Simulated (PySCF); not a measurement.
# Where the electron goes

C4H7N2P.
Bonds: C1–C2, C2–C3, C3–N4 (aromatic), N4–N5 (aromatic), N5–C6 (aromatic), C6–P7 (aromatic), C3–P7 (aromatic). Hydrogens: H8, H9, H10 on C1; H11, H12 on C2; H13 on N4; H14 on C6.

Method used: TDDFT wB97X-D/def2-SVPD, vertical, gas phase, core orbitals frozen in the response in PySCF. The structure is a single GFN2-xTB conformer in the gas phase; no vibrational or solvent corrections. Torsions of this conformer, `[CH3:1][CH2:2][c:3]1[nH:4][n:5][cH:6][p:7]1`: C1–C2–C3–N4 -83°.

Kohn–Sham orbitals with the atoms that hold most of them (Löwdin shares over 4%, at most four atoms; ? is withheld):

| orbital | ε (eV) | atoms |
| --- | --- | --- |
| HOMO-3 | -10.87 | P7 35%, N5 17%, C3 14%, C6 11% |
| HOMO-2 | -9.66 | C6 29%, N4 24%, N5 22%, C3 10% |
| HOMO-1 | -9.50 | P7 41%, N5 34%, C6 11%, C3 5% |
| HOMO | -8.54 | ? |
| LUMO | 1.25 | ? |
| LUMO+1 | 2.06 | C6 20%, N5 19%, P7 16%, C1 8% |
| LUMO+2 | 2.16 | N5 13%, H13 12%, C6 12%, C2 10% |

Question: Which atoms hold the LUMO, and with what shares?

Answer: P7 (bonded to 2 C) 32%; C3 (bonded to C, N and P) 28%; N4 (bonded to C, N and H) 15%; C6 (bonded to N, P and H) 6%. By element: carbon 34% or more, phosphorus 32%, nitrogen 15% or more.

Question: Which atoms hold the HOMO, and with what shares?

Answer: P7 (bonded to 2 C) 38%; C3 (bonded to C, N and P) 24%; N5 (bonded to C and N) 11%; C6 (bonded to N, P and H) 10%. By element: phosphorus 38%, carbon 34% or more, nitrogen 11% or more.

Question: How does S1 compare with the orbital gap of 9.79 eV?

Answer: S1 is at 5.68 eV (f = 0.151), 4.12 eV below the gap, made of HOMO→LUMO (89%). 

Question: Give energy, strength and leading configuration of S1 and S2, and follow the Löwdin shares of the leading atoms from the occupied to the empty orbital.

Answer: 
- S1 (5.68 eV, f 0.151), HOMO→LUMO (89%): P7 38% → 32%, C3 24% → 28%
- S2 (5.91 eV, f 0.010), HOMO-1→LUMO (90%): P7 41% → 32%, N5 34% → at most 7%, C3 5% → 28%

Löwdin shares depend on the basis, the more so with diffuse functions.

Cost: about 1.7 min of CPU time on one thread (grids of density and orbitals included); the machine was shared, so the figure is rough.
